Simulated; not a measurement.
Molecule: C₄, net charge 0, triplet state. SMILES: [C][C][C][C]

Atoms: C1, C2, C3, C4. Bonds: C1-C2, C2-C3, C3-C4.

Optimised bond lengths (Å) and angles (degrees) at several levels: HF/def2-TZVP with the program; r2SCAN/def2-TZVP with the program; MP2/def2-TZVP with the program.

```csv
coordinate,HF/def2-TZVP,r2SCAN/def2-TZVP,MP2/def2-TZVP
C1-C2,1.294,1.312,[?]
C2-C3,1.271,1.287,[?]
C1-C2-C3,180.0,180.0,[?]
```

Task: Some entries are withheld; supply them.

Result: 
- C1-C2, MP2/def2-TZVP: 1.307
- C2-C3, MP2/def2-TZVP: 1.293
- C1-C2-C3, MP2/def2-TZVP: 180.0
